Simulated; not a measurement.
`OC[SiH](F)F` and `C=C[SiH](F)F` differ in one atom or group.

PBE0-D4/def2-TZVP geometries, multiplicity 1. Each molecule was computed in one conformer, which needn't be the lowest.

| property | `OC[SiH](F)F` |
| --- | --- |
| size of the dipole moment (ωB97M-V/def2-TZVPP) / D | 2.05 |
| LUMO energy (PBE0/def2-TZVPP) / eV | 0.19 |
| HOMO energy (PBE/def2-TZVPP) / eV | -6.38 |
| size of the dipole moment (PBE/def2-TZVPP) / D | 1.90 |
| HOMO–LUMO gap (PBE0/def2-TZVPP) / eV | 8.16 |
| HOMO energy (B3LYP/def2-TZVPP) / eV | -7.75 |

Problem. Give the same properties after the change, and the shifts. (Estimate.)

Solution. The program gave:
```
                                          property  `C=C[SiH](F)F`  shift
size of the dipole moment (ωB97M-V/def2-TZVPP) / D            2.15   0.10
                LUMO energy (PBE0/def2-TZVPP) / eV           -1.04  -1.23
                 HOMO energy (PBE/def2-TZVPP) / eV           -7.46  -1.08
    size of the dipole moment (PBE/def2-TZVPP) / D            2.07   0.17
              HOMO–LUMO gap (PBE0/def2-TZVPP) / eV            7.57  -0.59
               HOMO energy (B3LYP/def2-TZVPP) / eV           -8.36  -0.61
```

With PBE0 the HOMO falls by 0.63 eV and the LUMO falls by 1.23 eV, so the gap narrows by about 0.60 eV. PBE moves the HOMO by -1.08 eV and ωB97M-V by -0.54 eV. Dipoles are sizes alone; their direction can turn.

B3LYP here is the variant with VWN-RPA as its local correlation; programs differ in this.

Positive LUMOs are unbound, so they and the gaps depend on the basis.

Wall times of runs on species here (9 atoms): PBE0-D4/def2-TZVPP single point (2 runs), 1.6 to 4.4 s each on 2 to 4 threads; wB97M-V/def2-TZVPP single point (2 runs), 6.5 to 19 s each on 2 to 4 threads; B97M-V/def2-TZVPP single point, 14 s on 2 threads; PBE0-D4/def2-TZVP relaxation (2 runs), 19 to 66 s each on 2 to 4 threads; PBE0-D4/def2-TZVP vibrational analysis, 3.5 min on 2 threads. The processor was Arm Neoverse V2 (where recorded). Some hosts were shared, and the program was a development build.
